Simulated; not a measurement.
Consider the substitution at a C–C bond: `C=C(Cl)OCC` + `COB(O)OC` → trimethyl borate + `C=C(Cl)OC`.

Computed with an electronic-structure code on PBE0-D4/def2-TZVP structures; ΔE is electronic, products minus reactants. CCSD(T)/CBS adds triple-zeta CCSD(T) − MP2 to the extrapolated MP2 energy (def2 sets, frozen cores). Functionals use def2-TZVPP. Each species was taken in one conformer, which may not be the lowest.

Is it downhill or uphill in electronic energy at CCSD(T)/CBS, and by how much? (Best estimate.)

The program gave: Uphill: ΔE = +68.5 kJ/mol.

What do these levels give: PBE-D4, r2SCAN-D4, ωB97M-V, PBE, PBE0, HF/def2-TZVPP, MP2/def2-TZVPP, CCSD/def2-TZVPP, HF/def2-QZVPP, HF/CBS(def2), MP2/CBS(def2), CCSD/CBS(def2)? (Estimate.)

Computed: PBE-D4 65.3, r2SCAN-D4 66.1, ωB97M-V 65.9, PBE 65.9, PBE0 68.0, HF/def2-TZVPP 59.3, MP2/def2-TZVPP 71.5, CCSD/def2-TZVPP 66.1, HF/def2-QZVPP 59.0, HF/CBS(def2) 59.0, MP2/CBS(def2) 73.6, CCSD/CBS(def2) 68.2 kJ/mol.

Largest T1 diagnostic among the species: 0.012.

In def2-TZVPP, CCSD(T) changes the Hartree–Fock value by +7.1 kJ/mol (the triples alone add +0.3 kJ/mol) and MP2 changes it by +12.2 kJ/mol.

Wall times of runs on species here: PBE0-D4/def2-TZVP vibrational analysis (2 runs), 1.9 to 3.2 min each. They ran on 2 to 4 threads of AMD EPYC 7R13 or Intel Xeon 6975P-C, plus one NVIDIA H100 GPU for one of the runs. Shared hosts and GPUs; development build.
